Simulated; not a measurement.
Input (B3LYP-D3(BJ)/def2-TZVP):

Input:
```yaml
crystal:
  periodic: [false, false, false]
  atoms:
    - {symbol: In, position_ang: [0.00607365, -0.01523173, -0.00757234]}
    - {symbol: Br, position_ang: [-0.15132936, 1.95543270, -1.55693978]}
    - {symbol: Br, position_ang: [0.16367695, -1.98583593, 1.54180899]}
basis:
  gaussian:
    orbitals: def2-TZVP
hamiltonian:
  xc: b3lyp
  dispersion: d3bj
total_charge: 1
relax: {f_tol: 0.002, max_steps: 150}
```

Output:

```
WARN dft: RAYON_NUM_THREADS=1 ignored (pool sized by the plan → 1); use --threads N
Functional definition: B3LYP
integrals: 0.08 GiB planned
1291 factors; their error is unknown
mean field: 0.77 GiB planned
mean field evaluation 1: about -145259.7853 eV, gradient 3.4e1 eV
mean field evaluation 2: about -145248.0017 eV, gradient 7.5e1 eV
mean field evaluation 4: about -145263.6391 eV, gradient 3.2e0 eV
mean field evaluation 8: about -145263.6686 eV, gradient 5.3e-2 eV
mean field evaluation 16: about -145264.3954 eV, gradient 2.3e-5 eV
mean field -145264.39540655 eV, -5338.3680674472 hartree, gradient 2.3e-5 eV, S^2 0.000000; 0 other end points of the search recorded, 0 dependent functions left out
the calculation of the forces begins
reference -145264.39563687 eV, -5338.3680759113 hartree; 45, 45 occupied and 101, 101 virtual orbitals, 1291 factors
relax step   1: F+E_penalty+E_count = -145264.56562763 eV  Δ(F+E_penalty+E_count) = +0.000e0 eV  max|allowed force component| = 1.184e0 eV/Å  Δτ_max = 0.0000 Å  (33 SCF iters, accepted)
these checks for a lower state are left out or cut short: starts, cluster_reference, orbital_swaps, neighbouring_geometries, increment
integrals: 0.08 GiB planned
1291 factors; their error is unknown
mean field: 0.78 GiB planned
mean field -145264.58680304 eV, -5338.3751011381 hartree, gradient 1.7e-5 eV, S^2 0.000000; 0 other end points of the search recorded, 0 dependent functions left out
the calculation of the forces begins
reference -145264.58702732 eV, -5338.3751093804 hartree; 45, 45 occupied and 101, 101 virtual orbitals, 1291 factors
relax step   2: F+E_penalty+E_count = -145264.76540056 eV  Δ(F+E_penalty+E_count) = -1.998e-1 eV  max|allowed force component| = 6.673e-1 eV/Å  Δτ_max = 0.1950 Å  (37 SCF iters, accepted)
these checks for a lower state are left out or cut short: starts, cluster_reference, orbital_swaps, neighbouring_geometries, increment
integrals: 0.08 GiB planned
1291 factors; their error is unknown
mean field: 0.77 GiB planned
mean field evaluation 32: about -145264.6316 eV, gradient 1.0e-3 eV
mean field -145264.63156971 eV, -5338.3767462832 hartree, gradient 4.2e-6 eV, S^2 0.000000; 0 other end points of the search recorded, 0 dependent functions left out
the calculation of the forces begins
reference -145264.63179569 eV, -5338.3767545878 hartree; 45, 45 occupied and 101, 101 virtual orbitals, 1291 factors
relax step   3: F+E_penalty+E_count = -145264.80753105 eV  Δ(F+E_penalty+E_count) = -4.213e-2 eV  max|allowed force component| = 3.228e-2 eV/Å  Δτ_max = 0.0545 Å  (34 SCF iters, accepted)
these checks for a lower state are left out or cut short: starts, cluster_reference, orbital_swaps, neighbouring_geometries, increment
integrals: 0.08 GiB planned
1291 factors; their error is unknown
mean field: 0.77 GiB planned
mean field -145264.63155814 eV, -5338.3767458578 hartree, gradient 1.7e-5 eV, S^2 0.000000; 0 other end points of the search recorded, 0 dependent functions left out
the calculation of the forces begins
reference -145264.63178403 eV, -5338.3767541592 hartree; 45, 45 occupied and 101, 101 virtual orbitals, 1291 factors
relax step   4: F+E_penalty+E_count = -145264.80764769 eV  Δ(F+E_penalty+E_count) = -1.166e-4 eV  max|allowed force component| = 6.842e-4 eV/Å  Δτ_max = 0.0028 Å  (34 SCF iters, accepted)
integrals: 0.08 GiB planned
1291 factors; their error is unknown
mean field: 0.77 GiB planned
mean field evaluation 64: about -145264.6316 eV, gradient 1.3e-3 eV
mean field -145264.63155814 eV, -5338.3767458578 hartree, gradient 1.7e-5 eV, S^2 0.000000; 1 other end points of the search recorded, 0 dependent functions left out
the calculation of the forces begins
reference -145264.63178403 eV, -5338.3767541592 hartree; 45, 45 occupied and 101, 101 virtual orbitals, 1291 factors
Total energy: -145264.80787358 eV, -5338.3832253308 hartree
Atom 0 at     0.006130    -0.015214    -0.007569 Å, force     0.000016     0.000001     0.000004 eV/Å
Atom 1 at    -0.142373     1.843014    -1.468561 Å, force     0.000047    -0.000684     0.000535 eV/Å
Atom 2 at     0.154664    -1.873435     1.453427 Å, force    -0.000063     0.000683    -0.000540 eV/Å
Dipole moment:    -0.000009    -0.000002    -0.000001 e Å
```
